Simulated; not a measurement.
Consider the formal exchange of groups at the Al–Si bond: `[AlH2][SiH]([SiH3])[SiH3]` + `B[SiH2]OC` → `CO[SiH2][BH][AlH2]` + `[SiH3][SiH2][SiH3]`.

Calculated with an electronic-structure code (gas phase, PBE0-D4/def2-TZVP geometries, no zero-point term in ΔE). CBS: MP2 limit from def2 TZ/QZ plus the TZ coupled-cluster correction, frozen cores. DFT in def2-TZVPP. B3LYP here is the variant with VWN-RPA as its local correlation; programs differ in this. Each species was taken in one conformer, which may not be the lowest.

```tsv
level	ΔE (kcal/mol)	difference from CCSD(T)/CBS
PBE-D4	8.5	-0.4
r2SCAN-D4	8.5	-0.4
PBE0-D4	9.2	0.3
B3LYP-D4	8.3	-0.6
ωB97X-V	8.3	-0.6
ωB97M-V	8.1	-0.8
B2PLYP	8.5	-0.4
PBE	8.1	-0.8
r2SCAN	8.4	-0.5
PBE0	8.8	-0.1
B3LYP	7.7	-1.2
HF/def2-TZVPP	8.1	-0.8
MP2/def2-TZVPP	10.1	1.2
SCS-MP2/def2-TZVPP	9.4	0.5
CCSD/def2-TZVPP	8.6	-0.3
CCSD(T)/def2-TZVPP	8.9	0.0
HF/def2-QZVPP	8.0	-0.9
MP2/def2-QZVPP	10.1	1.2
SCS-MP2/def2-QZVPP	9.4	0.5
HF/CBS(def2)	8.0	-0.9
MP2/CBS(def2)	10.1	1.2
CCSD/CBS(def2)	8.6	-0.3
CCSD(T)/CBS	8.9	0
```

Largest T1 diagnostic among the species: 0.014.

In def2-TZVPP, CCSD(T) changes the Hartree–Fock value by +0.7 kcal/mol (the triples alone add +0.3 kcal/mol) and MP2 changes it by +1.9 kcal/mol.

CCSD(T)/CBS has its own doubt, a few kJ/mol and more with outer-core shells, so smaller differences from it don't rank the levels.

Wall-clock times of runs on species here (11 to 13 atoms): PBE-D4/def2-TZVPP single point (4 runs), 1.1 to 3.3 s each; B3LYP-D4/def2-TZVPP single point (4 runs), 2.1 to 6 s each; MP2/def2-QZVPP single point (4 runs), 8.5 to 29 s each; CCSD(T)/def2-TZVPP single point (4 runs), 15 s to 5.8 min each. They ran on 2 to 4 threads of various Arm Neoverse and Intel Xeon processors. The hosts were shared, and the program was a development build.
